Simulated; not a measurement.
Problem. Valence configurations of Fr I (all share [Rn]). Method: scalar-relativistic Kohn-Sham, PBE, spin-polarised, spherical densities, point nucleus; open shells are filled with parallel spins first (spin-orbit coupling, left out, can overturn this in heavy ions); computed with a radial shooting solver on a logarithmic mesh with Libxc functionals. Order these by energy: 7s1; 6d0.5 7p0.5; 7p1; 6d1.

Solution. From the lowest, in eV above it: 7s1 0.000; 7p1 1.627; 6d0.5 7p0.5 1.793; 6d1 1.964. NIST lists [Rn] 7s1 as the ground configuration; this level of theory agrees among the configurations tried. The energies are those of spherical high-spin densities, not of single terms. No valid solution was reached for [Rn] 5f1.

Timing: 5 timed runs behind this (1 unconverged or failed) lasted 0.36 to 3.4 s of wall time each (median 0.41 s), on one thread (processor not recorded).
